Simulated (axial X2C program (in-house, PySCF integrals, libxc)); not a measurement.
Results of a calculation; reference values are marked as such.
**McBr: input and output of an EOM-EE-CCSD run**

Program: an axial X2C code built on PySCF integrals.

Input and command:
```json
{"zs": [115, 35], "q": 0, "bas": ["dyall-acv3z", "dyall-acv3z"], "r0": 2.76, "eom": "ee", "thr": -1.0, "nmax": 88}
```
```bash
python soeom_b.py task.json out
```

Keys: zs atomic numbers; q charge; bas basis sets; r0 starting distance in Å; eom kind of EOM run; thr threshold in hartree for freezing inner shells (an s shell follows its p shell); nmax most natural virtual spinors.

Output at R = 2.898 Å (near the PBE0 minimum at charge 0 of the determinant lowest at the starting distance; the state shown can have its own minimum elsewhere), reference McBr:

```
two-component X2C + atomic mean field  HF
basis functions 316  fitting functions 1606  grid points 5803
iter        total energy     max residual
   1     -53456.371511650     4.25e+00
   2     -53456.434137340     3.12e-02
   3     -53456.435005772     3.05e-03
   4     -53456.435143144     1.74e-03
   5     -53456.435185088     2.06e-04
   6     -53456.435191619     1.15e-04
   7     -53456.435193358     3.33e-05
   8     -53456.435193572     1.17e-05
   9     -53456.435193601     3.56e-06
  10     -53456.435193604     1.54e-06
  11     -53456.435193604     5.89e-07
converged
one-electron -73139.89338464  Coulomb 19856.56303265  exact exchange -838.30195117  xc functional 0.00000000  nuclear repulsion 734.96834850  atomic mean-field constant -69.77123895
correlated 12  virtual 326  natural virtual 88  E(MP2) -0.219030639  MP2 remainder -0.035146178
iter   CCSD correlation   residual
   1     -0.197970784   9.11e-02
   2     -0.202260136   3.42e-02
   3     -0.203354617   1.52e-02
   4     -0.203375762   6.07e-03
   5     -0.203379754   2.14e-03
   6     -0.203386575   8.19e-04
   7     -0.203387226   3.07e-04
   8     -0.203388241   1.32e-04
   9     -0.203388384   6.01e-05
  10     -0.203387950   2.38e-05
  11     -0.203387828   9.71e-06
  12     -0.203387744   3.96e-06
  13     -0.203387730   1.56e-06
(T) -0.006602207  T1 0.0188  D1 0.0321  max T2 0.027
EOM-EE-CCSD roots
2*Omega      energy/Eh   energy/eV  one-particle weight
    0       0.14329910      3.8994      0.927
    0       0.14766211      4.0181      0.937
    0       0.14862374      4.0443      0.921
    0       0.16096972      4.3802      0.924
    0       0.18183081      4.9479      0.930
    2       0.12386815      3.3706      0.935
    2       0.14858714      4.0433      0.940
    2       0.16130625      4.3894      0.922
    2       0.16736555      4.5542      0.924
    4       0.12861040      3.4997      0.930
    4       0.16231653      4.4169      0.922
    4       0.16620619      4.5227      0.924
    6       0.14424953      3.9252      0.922
```
T1 in the output is the amplitude norm over the root of the electron number; divide by √2 for the Lee–Taylor value.

Reference electrons by ω block (each with its −ω partner): 1/2: 42, 3/2: 22, 5/2: 9, 7/2: 2. Root energies count from the CCSD energy of the reference. All roots sought are printed; those with a small one-particle weight need a further excitation, are placed far too high, and may in truth lie low or lowest. Inner shells are frozen, and levels at this size can be off by some tenths of an eV.

Time and hardware: the run behind this (2 atoms in its input) took 36 s of wall time on one thread of Arm Neoverse V1. The host was shared with other jobs, which can slow a run.
